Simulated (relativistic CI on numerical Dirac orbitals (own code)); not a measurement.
# Fm V: sensitivity of the levels to the model

Base calculation: Dirac-Coulomb-Breit CI, orbitals from a KLI potential per configuration, model QED, valence Slater integrals scaled by 0.85, P86 correlation energy added to each configuration.

CI space (outside the closed core [Xe] 4f14 5d10): 5f10 6s2 6p6, 5f9 6s2 6p6 7s, 5f12 6s2 6p4, 5f11 6s2 6p5, 5f9 6s2 6p6 8s, 5f8 6s2 6p6 7s2, 5f12 6p6, 5f11 6s 6p6, 5f12 6s 6p5, 5f9 6s 6p6 7s2. The list is cut by size and lacks configurations that can hold low levels.

Variants: (1) self-excluded LDA correlation estimate; (2) no correlation estimate; (3) only the first configuration; (4) only the first 3 configurations. Shifts of the energy above 5f10 6s2 6p6 5I_8, in cm⁻¹, for the lowest level and the first level of each name with at least 55 % of one term (blank where a level changes its place among those of its configuration and J or its character, or is not in the variant):

```csv
Level,Base,Δ(1),Δ(2),Δ(3),Δ(4)
5f10 6s2 6p6 5I_8,0.0,0.0,0.0,0.0,0.0
5f10 6s2 6p6 5I_7,12600.7,+0.1,-0.3,-44.6,-38.1
5f10 6s2 6p6 5G_6,24628.1,-0.7,+2.5,+305.2,+188.8
5f10 6s2 6p6 5F_3,25939.3,-1.7,+5.9,+923.6,+859.9
5f10 6s2 6p6 3L_9,29477.0,-0.3,+0.9,+104.2,+171.3
5f10 6s2 6p6 3M_10,34935.2,-0.2,+0.8,+91.0,+158.0
5f10 6s2 6p6 5F_2,38456.3,-1.8,+6.2,+991.4,+884.9
5f10 6s2 6p6 3P_0,39607.5,-1.9,+6.5,+974.0,+605.7
5f10 6s2 6p6 3P_1,41203.9,-1.4,+4.9,+799.7,+668.9
5f10 6s2 6p6 5G_4,45350.1,-1.6,+5.5,+873.5,+713.7
5f10 6s2 6p6 5D_1,47462.3,-2.0,+6.9,+952.2,+694.7
5f10 6s2 6p6 3M_9,47585.8,-0.2,+0.6,+145.2,+212.3
```

At this charge configurations can still be misplaced by up to about 7 % of their energy. Levels and lines within the n = 5 or 6 shells can be off by up to 10 % or somewhat more, and those that change n by about 2 %, since core polarisation is missing.

Ionisation energy from the two ground configurations alone: base 57.35 eV; self-excluded LDA correlation estimate 57.62 eV; no correlation estimate 55.74 eV. The NIST ASD value (theoretical) is 55 eV. The gap of more than 2 % comes from missing correlation, or from a tabulated value that is itself an estimate.

LS names give the leading component of a level, which can be under half, so a name can repeat, a term be missing and a line seem to break the LS rules.

Cost: 5 timed runs behind this took 0.22 to 2.2 s of wall time each (median 2.1 s), on one thread (processor not recorded).
